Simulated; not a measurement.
Results of a calculation; reference values are marked as such.
The neon ion Ne+, 9 electrons, occupied as 1s1.5 2s2 2p5 3s0.5 (fractional occupations, a model configuration). Level of theory: non-relativistic Kohn-Sham, PBEsol, spin-polarised, spherical densities, point nucleus; open shells are filled with parallel spins first (a radial shooting solver on a logarithmic mesh with Libxc functionals).

X-ray form factor f0, the Fourier transform of the density (f0(0) = 9):

| sin(theta)/lambda (1/angstrom) | f0 (electrons) |
|---|---|
| 0.05 | 8.792 |
| 0.1 | 8.282 |
| 0.15 | 7.656 |
| 0.2 | 7.000 |
| 0.25 | 6.330 |
| 0.3 | 5.659 |
| 0.4 | 4.398 |
| 0.5 | 3.360 |
| 0.6 | 2.585 |
| 0.8 | 1.675 |
| 1 | 1.269 |
| 1.25 | 1.044 |
| 1.5 | 0.917 |
| 2 | 0.710 |

The calculation behind this needed 0.1 s of wall time on one thread of Arm Neoverse V2. The host was shared, so the time is rough.
